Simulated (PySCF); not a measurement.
The aim was a calculation of CH$_{3}$Si (SMILES C[Si]), doublet, geometry from GFN2-xTB with PBE0/def2-SVPD in PySCF.

The PySCF input:
```python
from pyscf import gto, scf, dft

mol = gto.M(
    atom='''
C    -1.13003309   -0.01434988   -0.00837063
Si    0.81254605    0.01031823    0.00601887
H    -1.51805458   -0.63051020   -0.82150666
H    -1.54368490    0.98770862   -0.13555297
H    -1.53370667   -0.41555432    0.92301921
''',
    basis='def2-svpd',
    spin=1,
    verbose=4,
)

mf = dft.UKS(mol)
mf.xc = '0.25*HF + PBE, PBE'
mf.kernel()
```

Output, abridged:

```
PySCF version 2.14.0

[INPUT] verbose = 4
[INPUT] num. atoms = 5
[INPUT] num. electrons = 23
[INPUT] charge = 0
[INPUT] spin (= nelec alpha-beta = 2S) = 1
[INPUT] symmetry False subgroup None
[INPUT] Mole.unit = angstrom
[INPUT] Symbol           X                Y                Z      unit          X                Y                Z       unit  Magmom
[INPUT]  1 C     -1.130033090000  -0.014349880000  -0.008370630000 AA   -2.135453051796  -0.027117343120  -0.015818198190 Bohr   0.0
[INPUT]  2 Si     0.812546050000   0.010318230000   0.006018870000 AA    1.535489498097   0.019498628790   0.011374015879 Bohr   0.0
[INPUT]  3 H     -1.518054580000  -0.630510200000  -0.821506660000 AA   -2.868707398342  -1.191491596745  -1.552422596906 Bohr   0.0
[INPUT]  4 H     -1.543684900000   0.987708620000  -0.135552970000 AA   -2.917141683627   1.866498782672  -0.256157988671 Bohr   0.0
[INPUT]  5 H     -1.533706670000  -0.415554320000   0.923019210000 AA   -2.898285561719  -0.785283854680   1.744253514612 Bohr   0.0

nuclear repulsion = 41.2090353812069
number of shells = 30
number of NR pGTOs = 102
number of NR cGTOs = 68
basis = def2-svpd
ecp = {}

******** <class 'pyscf.dft.uks.UKS'> ********
method = UKS
initial guess = minao
damping factor = 0
level_shift factor = 0
DIIS = <class 'pyscf.scf.diis.CDIIS'>
diis_start_cycle = 1
diis_space = 8
diis_damp = 0
SCF conv_tol = 1e-09
SCF conv_tol_grad = None
SCF max_cycles = 50
direct_scf = True
direct_scf_tol = 1e-13
number electrons alpha = 12  beta = 11
XC library pyscf.dft.libxc version 7.1.2
    S. Lehtola, C. Steigemann, M. J. T. Oliveira, and M. A. L. Marques,  SoftwareX 7, 1–5 (2018)
XC functionals = 0.25*HF + PBE, PBE
    J. P. Perdew, K. Burke, and M. Ernzerhof,  Phys. Rev. Lett. 77, 3865 (1996)
    J. P. Perdew, K. Burke, and M. Ernzerhof,  Phys. Rev. Lett. 78, 1396 (1997)
    J. P. Perdew, K. Burke, and M. Ernzerhof,  Phys. Rev. Lett. 77, 3865 (1996)
    J. P. Perdew, K. Burke, and M. Ernzerhof,  Phys. Rev. Lett. 78, 1396 (1997)
radial grids:
    Treutler-Ahlrichs [JCP 102, 346 (1995); DOI:10.1063/1.469408] (M4) radial grids

becke partition: Becke, JCP 88, 2547 (1988); DOI:10.1063/1.454033
pruning grids: <function nwchem_prune>
grids dens level: 3
symmetrized grids: False
atomic radii adjust function: <function treutler_atomic_radii_adjust>
small_rho_cutoff = 0
Set gradient conv threshold to 3.16228e-05
tot grids = 62728
init E= -335.466708713399

cycle= 1 E= -335.575086014898  delta_E= -0.108  |g|= 0.332  |ddm|=  1.8
cycle= 2 E= -335.551617336082  delta_E= 0.0235  |g|= 0.378  |ddm|= 0.774
cycle= 3 E= -335.638305994092  delta_E= -0.0867  |g|= 0.0154  |ddm|= 0.411
cycle= 4 E= -335.638588342788  delta_E= -0.000282  |g|= 0.00396  |ddm|= 0.0434
cycle= 5 E= -335.638613207054  delta_E= -2.49e-05  |g|= 0.00117  |ddm|= 0.0131
cycle= 6 E= -335.638616136803  delta_E= -2.93e-06  |g|= 0.000458  |ddm|= 0.00469
cycle= 7 E= -335.638616622406  delta_E= -4.86e-07  |g|= 0.00023  |ddm|= 0.00147
cycle= 8 E= -335.63861696127  delta_E= -3.39e-07  |g|= 0.000156  |ddm|= 0.00152
cycle= 9 E= -335.638617151767  delta_E= -1.9e-07  |g|= 0.000124  |ddm|= 0.00113
cycle= 10 E= -335.638617334545  delta_E= -1.83e-07  |g|= 9.63e-05  |ddm|= 0.00139
cycle= 11 E= -335.63861755078  delta_E= -2.16e-07  |g|= 4.07e-05  |ddm|= 0.00282
cycle= 12 E= -335.63861757867  delta_E= -2.79e-08  |g|= 2.02e-05  |ddm|= 0.00109
cycle= 13 E= -335.638617581218  delta_E= -2.55e-09  |g|= 8.17e-06  |ddm|= 0.000315
cycle= 14 E= -335.638617581612  delta_E= -3.94e-10  |g|= 4.14e-06  |ddm|= 8.72e-05
Extra cycle  E= -335.638617581766  delta_E= -1.54e-10  |g|= 3.82e-06  |ddm|= 3.29e-05
converged SCF energy = -335.638617581766  <S^2> = 0.76261098  2S+1 = 2.0125715
```

**Question.** Diagnose this run.

**Answer.** The exchange weights add up to more than one. The run ends without an error, but with the wrong result: -335.63862 Eh against -329.01969 Eh for the correct input (-6.62 Eh). Signs: functional in use 0.25*HF + PBE, PBE in place of pbe0. Mend: '0.25*HF + 0.75*PBE, PBE'.
```diff
 mf = dft.UKS(mol)
-mf.xc = '0.25*HF + PBE, PBE'
+mf.xc = 'pbe0'
 mf.kernel()
```
